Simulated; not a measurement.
C2H3AlN, SMILES `[CH3][Al-][C]#N` (lower singlet) (charge -1, multiplicity 1). This singlet lies 0.54 eV below the relaxed triplet at the level frozen-core SC-NEVPT2@CASSCF(6e,6o)/aug-cc-pVTZ.

Cartesian coordinates (Å):
```xyz
7

C     -1.0817    -0.0105    -0.0265
Al     0.3225    -0.0901     1.4467
C      1.9161     0.0150     0.1074
N      2.8771     0.0678    -0.5426
H     -2.1054    -0.0464     0.3618
H     -0.9548    -0.8464    -0.7296
H     -0.9738     0.9106    -0.6173
```
Charge -1, spin multiplicity 1.

The restricted HF start is unstable towards unrestricted orbitals.

Question: Give the natural occupations of the active orbitals, the CASSCF energy and the corrected energy for frozen-core SC-NEVPT2@CASSCF(6e,6o)/aug-cc-pVTZ // PBE0-D3(BJ)/def2-TZVPD.

Answer: 
The natural occupations comes out as 1.98, 1.95, 1.94, 0.06, 0.05, 0.02. The CASSCF energy is -374.0346 Ha and the corrected energy is -374.4999 Ha.
